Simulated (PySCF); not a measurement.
## Partial charges of mer-Mo(NH3)3(CO)3

Compound: mer-Mo(NH3)3(CO)3, C3H9MoN3O3 (singlet state).
Geometry (PBE0-D3(BJ)/def2-SVP, Å), atoms numbered from 1 in this order:
```
atom  x, y, z in Å
Mo1   -0.2759    0.0066    0.0017
N2    -0.1412   -0.0209    2.2840
H3    -0.9056   -0.6150    2.5988
H4    -0.3043    0.8973    2.6926
H5     0.7086   -0.3946    2.7099
N6    -0.1234    0.0204   -2.2790
H7    -0.3897    0.9260   -2.6606
H8    -0.8115   -0.6477   -2.6204
H9     0.7673   -0.2360   -2.7085
N10    2.0833   -0.0424    0.0167
H11    2.4731   -0.9837    0.0182
H12    2.4637    0.4385    0.8316
H13    2.4770    0.4405   -0.7908
C14   -2.1915    0.0554   -0.0061
O15   -3.3641    0.0822   -0.0076
C16   -0.4443    2.0031    0.0184
O17   -0.6826    3.1419    0.0303
C18   -0.5503   -1.9769   -0.0159
O19   -0.8514   -3.1012   -0.0288
```

Density: PBE0/pcSseg-1 (def2-TZVP on Mo) (PySCF); schemes: Mulliken and ESP-fitted. Isolated species at its PBE0-D3(BJ)/def2-SVP geometry, gas phase. Atoms past krypton carry effective core potentials; spin–orbit coupling is left out.

Tabulate the Mulliken and ESP-fitted charges.

In e:

```json
{"atom": "Mo1", "environment": "molybdenum bonded to 3 C and 3 N", "Mulliken": "-0.149", "ESP-fitted": "+0.754"}
{"atom": "N2", "environment": "nitrogen bonded to Mo and 3 H", "Mulliken": "-0.469", "ESP-fitted": "-1.056"}
{"atom": "H3", "environment": "hydrogen on N2", "Mulliken": "+0.246", "ESP-fitted": "+0.351"}
{"atom": "H4", "environment": "hydrogen on N2", "Mulliken": "+0.227", "ESP-fitted": "+0.367"}
{"atom": "H5", "environment": "hydrogen on N2", "Mulliken": "+0.195", "ESP-fitted": "+0.375"}
{"atom": "N6", "environment": "nitrogen bonded to Mo and 3 H", "Mulliken": "-0.469", "ESP-fitted": "-1.013"}
{"atom": "H7", "environment": "hydrogen on N6", "Mulliken": "+0.231", "ESP-fitted": "+0.353"}
{"atom": "H8", "environment": "hydrogen on N6", "Mulliken": "+0.244", "ESP-fitted": "+0.340"}
{"atom": "H9", "environment": "hydrogen on N6", "Mulliken": "+0.193", "ESP-fitted": "+0.363"}
{"atom": "N10", "environment": "nitrogen bonded to Mo and 3 H", "Mulliken": "-0.499", "ESP-fitted": "-1.041"}
{"atom": "H11", "environment": "hydrogen on N10", "Mulliken": "+0.224", "ESP-fitted": "+0.360"}
{"atom": "H12", "environment": "hydrogen on N10", "Mulliken": "+0.213", "ESP-fitted": "+0.365"}
{"atom": "H13", "environment": "hydrogen on N10", "Mulliken": "+0.212", "ESP-fitted": "+0.364"}
{"atom": "C14", "environment": "carbon bonded to Mo and O", "Mulliken": "+0.241", "ESP-fitted": "-0.011"}
{"atom": "O15", "environment": "oxygen bonded to C", "Mulliken": "-0.348", "ESP-fitted": "-0.342"}
{"atom": "C16", "environment": "carbon bonded to Mo and O", "Mulliken": "+0.152", "ESP-fitted": "+0.010"}
{"atom": "O17", "environment": "oxygen bonded to C", "Mulliken": "-0.295", "ESP-fitted": "-0.279"}
{"atom": "C18", "environment": "carbon bonded to Mo and O", "Mulliken": "+0.151", "ESP-fitted": "+0.033"}
{"atom": "O19", "environment": "oxygen bonded to C", "Mulliken": "-0.298", "ESP-fitted": "-0.293"}
```

Mean size of the charges over all atoms: ESP-fitted 0.425 e, Mulliken 0.266 e. Each set sums to the total charge, 0, to within 0.001 e. The Mulliken scheme gives each basis function's population to the atom it is centred on and halves the overlap population of two atoms between them.

Lowest charge. The schemes don't all agree: Mulliken N10 (-0.499); ESP-fitted N2 (-1.056).

Highest charge. The schemes don't all agree: Mulliken H3 (+0.246); ESP-fitted Mo1 (+0.754).

Sum the charges by element, for elements with more than one atom.

```tsv
element	atoms	Mulliken	ESP-fitted
N	3	-1.438	-3.110
H	9	+1.984	+3.239
C	3	+0.544	+0.031
O	3	-0.941	-0.914
```

Timing: the PBE0/pcSseg-1 Mo:def2-TZVP NMR shielding run behind this (19 atoms in its input) needed 87 s (wall time) on one thread of Arm Neoverse V1, with a peak memory of 1.3 GiB. The host was shared, so the time is rough.
